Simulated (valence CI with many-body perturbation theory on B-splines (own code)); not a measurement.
## E1 line list for Sg2+

Calculated by configuration interaction combined with many-body perturbation theory (CI+MBPT): four valence electrons over a frozen Dirac-Fock core [Rn] 5f14, a basis of 7 s, 7 p, 8 d, 6 f, 4 g, 1 h functions for each j, with the one-electron correlation potential Σ1, the two-electron term Σ2, the three-electron term Σ3, Breit, model QED; selected CI, second order for the rest, scaled by the run's own slope (own B-spline code, finite nucleus).

No measured levels were compared; by estimate terms of the open shell hold to 2 to 4 % of their energy, and close levels can change places; different configurations can be misplaced against each other by 1,000 to 8,000 cm⁻¹. Among the levels kept, up to 410 cm⁻¹ of a level comes from second order outside the variational space, and about a tenth of that is noise between levels of different J, which matters for small intervals.

Lines 301 to 350 of 564 in falling wavelength, among levels below 12.309 eV, chosen from the strongest by gf and those to the six lowest levels. Wavelengths and rates use the calculated energies, so an error of 2000 cm⁻¹ moves a line at 1541 Å by 3.1 % and its rate by three times that or more. Electric multipoles are in the length gauge, E1 and E2 with the static RPA response of the core. Weak lines are less certain than strong ones. Lines between different terms over intervals too small for the method are left out, as are lines whose strength nearly cancels. Where a level lies close to another of its J and parity, the split of strength between their lines is uncertain. The highest levels of a list are the least certain.

Levels are named by their leading jj configuration (3d3/2^4 stands for four electrons in 3d with j = 3/2), which in mixed levels can hold well under half, so a name can repeat and another be missing. Letters in brackets count levels of one name in rising energy.

```tsv
λ vac (Å)	Upper	Lower	A (s⁻¹)	log gf	Branch %
1541	(6d3/2 6d5/2 7s 7p1/2) J=2 [d]	(6d3/2^2 6d5/2 7s) J=2 [a]	1.07e+08	-0.72	16.0
1538	(6d3/2 6d5/2^2 7p1/2) J=3 [a]	(6d3/2^2 6d5/2 7s) J=3 [a]	7.19e+07	-0.75	11.4
1536	(6d3/2 6d5/2^2 7p1/2) J=5 [a]	(6d3/2^2 6d5/2 7s) J=4 [a]	6.70e+07	-0.58	13.4
1535	(6d3/2 6d5/2 7s 7p1/2) J=3 [e]	(6d3/2^2 7s^2) J=2	6.95e+07	-0.76	26.7
1534	(6d3/2 6d5/2^2 7p1/2) J=3 [b]	(6d3/2^2 6d5/2 7s) J=2 [b]	9.62e+07	-0.62	10.6
1530	(6d3/2 6d5/2 7s 7p1/2) J=2 [d]	(6d3/2^2 6d5/2 7s) J=3 [a]	1.95e+08	-0.47	29.1
1528	(6d3/2^2 7s 7p3/2) J=3 [a]	(6d3/2^2 6d5/2 7s) J=2 [a]	5.98e+07	-0.83	5.9
1525	(6d5/2^3 7p1/2) J=5	(6d3/2^2 6d5/2^2) J=4 [a]	4.74e+07	-0.74	4.6
1524	(6d3/2^2 6d5/2 7p3/2) J=3 [a]	(6d3/2^2 6d5/2^2) J=2 [a]	1.01e+08	-0.61	6.8
1524	(6d3/2 6d5/2 7s 7p3/2) J=3 [b]	(6d3/2 6d5/2^2 7s) J=4 [a]	2.40e+08	-0.23	25.2
1522	(6d3/2^3 7p3/2) J=3	(6d3/2^2 6d5/2 7s) J=4 [a]	6.14e+07	-0.83	6.4
1522	(6d3/2^2 6d5/2 7p3/2) J=3 [b]	(6d3/2 6d5/2^2 7s) J=4 [a]	3.70e+08	-0.05	24.8
1520	(6d3/2^2 6d5/2 7p1/2) J=3 [b]	(6d3/2^2 6d5/2 7s) J=4 [a]	1.12e+08	-0.57	14.6
1517	(6d3/2 6d5/2 7s 7p1/2) J=3 [d]	(6d3/2^3 7s) J=2	4.41e+07	-0.97	15.3
1517	(6d3/2^2 7s 7p3/2) J=3 [a]	(6d3/2^2 6d5/2 7s) J=3 [a]	6.60e+07	-0.80	6.5
1515	(6d3/2 6d5/2 7s 7p3/2) J=3 [g]	(6d3/2^2 6d5/2 7s) J=2 [c]	1.07e+08	-0.59	7.7
1513	(6d3/2 6d5/2 7s 7p3/2) J=1 [a]	(6d3/2^2 6d5/2^2) J=0 [a]	1.58e+08	-0.79	11.7
1508	(6d3/2 6d5/2 7s 7p3/2) J=3 [d]	(6d3/2^3 6d5/2) J=4	8.45e+07	-0.70	8.7
1508	(6d5/2^2 7s 7p1/2) J=4 [c]	(6d3/2^2 6d5/2 7s) J=4 [b]	1.53e+08	-0.33	29.1
1499	(6d3/2^2 6d5/2 7p1/2) J=1 [b]	(6d3/2^2 6d5/2 7s) J=1 [a]	5.10e+07	-1.29	6.2
1498	(6d3/2^2 6d5/2 7p3/2) J=3 [a]	(6d3/2^2 6d5/2 7s) J=3 [b]	8.92e+07	-0.68	6.0
1496	(6d3/2^2 7s 7p3/2) J=1	(6d3/2^2 7s^2) J=2	6.15e+07	-1.21	7.7
1493	(6d3/2 6d5/2^2 7p1/2) J=4 [b]	(6d3/2^2 6d5/2 7s) J=3 [a]	6.87e+07	-0.69	11.5
1492	(6d3/2 6d5/2 7s 7p3/2) J=4 [b]	(6d3/2 6d5/2^2 7s) J=4 [a]	9.86e+07	-0.53	7.8
1491	(6d3/2^2 6d5/2 7p1/2) J=3 [c]	(6d3/2^2 6d5/2 7s) J=4 [a]	2.35e+08	-0.26	21.9
1490	(6d5/2^2 7s 7p1/2) J=5	(6d3/2^2 6d5/2 7s) J=4 [a]	5.46e+07	-0.70	14.1
1489	(6d3/2 6d5/2 7s 7p3/2) J=5 [b]	(6d3/2 6d5/2^2 7s) J=6	3.96e+08	0.16	21.1
1489	(6d3/2^2 6d5/2 7p3/2) J=4 [b]	(6d3/2^2 6d5/2^2) J=3 [a]	4.73e+07	-0.85	3.2
1487	(6d3/2 6d5/2 7s 7p3/2) J=5 [a]	(6d3/2^2 6d5/2 7s) J=5	8.21e+07	-0.52	24.1
1482	(6d3/2^2 6d5/2 7p3/2) J=4 [c]	(6d3/2^2 6d5/2^2) J=3 [a]	6.53e+07	-0.71	5.1
1480	(6d3/2^2 6d5/2 7p3/2) J=5 [b]	(6d3/2 6d5/2^2 7s) J=5 [a]	9.59e+07	-0.46	6.5
1477	(6d3/2 6d5/2^2 7p1/2) J=3 [d]	(6d3/2 6d5/2^2 7s) J=4 [a]	2.39e+08	-0.26	17.7
1471	(6d3/2 6d5/2^2 7p1/2) J=6	(6d3/2^2 6d5/2 7s) J=5	1.20e+08	-0.30	23.4
1469	(6d3/2^2 6d5/2 7p3/2) J=4 [e]	(6d3/2^3 6d5/2) J=4	1.07e+08	-0.51	5.4
1465	(6d3/2^2 6d5/2 7p3/2) J=0 [b]	(6d3/2^2 6d5/2 7s) J=1 [b]	9.55e+08	-0.51	79.2
1465	(6d3/2 6d5/2^2 7p1/2) J=2 [c]	(6d3/2^2 6d5/2 7s) J=2 [b]	1.03e+08	-0.78	11.5
1464	(6d5/2^2 7s 7p1/2) J=4 [b]	(6d3/2^2 6d5/2 7s) J=3 [a]	3.90e+07	-0.95	10.3
1462	(6d3/2 6d5/2 7s 7p3/2) J=3 [c]	(6d3/2 6d5/2^2 7s) J=3 [a]	7.69e+07	-0.76	4.5
1461	(6d3/2 6d5/2 7s 7p1/2) J=2 [c]	(6d3/2^3 7s) J=2	7.90e+07	-0.90	10.2
1459	(6d3/2^2 6d5/2 7p3/2) J=4 [e]	(6d3/2 6d5/2^2 7s) J=5 [a]	9.94e+07	-0.54	5.0
1458	(6d3/2^2 6d5/2 7p3/2) J=1 [b]	(6d3/2^2 6d5/2 7s) J=2 [b]	1.54e+08	-0.83	8.0
1457	(6d3/2^3 7p3/2) J=2	(6d3/2^2 6d5/2 7s) J=3 [a]	1.35e+08	-0.67	8.4
1452	(6d3/2^2 6d5/2 7p3/2) J=5 [a]	(6d3/2^2 6d5/2 7s) J=4 [b]	7.89e+07	-0.56	4.9
1445	(6d5/2^3 7p1/2) J=5	(6d3/2 6d5/2^2 7s) J=5 [a]	2.34e+08	-0.09	22.8
1441	(6d3/2 6d5/2^2 7p3/2) J=2	(6d3/2 6d5/2^2 7s) J=3 [b]	3.26e+08	-0.29	14.8
1441	(6d3/2^2 7s 7p3/2) J=4	(6d3/2^2 6d5/2 7s) J=3 [a]	5.64e+07	-0.80	4.6
1440	(6d3/2 6d5/2^2 7p1/2) J=3 [a]	(6d3/2^2 7s^2) J=2	1.71e+07	-1.43	2.7
1437	(6d3/2^2 6d5/2 7p3/2) J=2 [c]	(6d3/2^2 6d5/2 7s) J=3 [b]	1.11e+08	-0.76	6.0
1437	(6d3/2^2 6d5/2 7p3/2) J=2 [d]	(6d3/2^2 6d5/2 7s) J=1 [b]	2.42e+08	-0.43	16.2
1435	(6d3/2 6d5/2 7s 7p3/2) J=3 [d]	(6d3/2 6d5/2^2 7s) J=3 [a]	2.13e+08	-0.34	21.9
```

Cost: the run behind this took 5.1 min of wall time on one thread of Intel Xeon at 2.3 GHz. The host was shared with other jobs, which can slow a run.
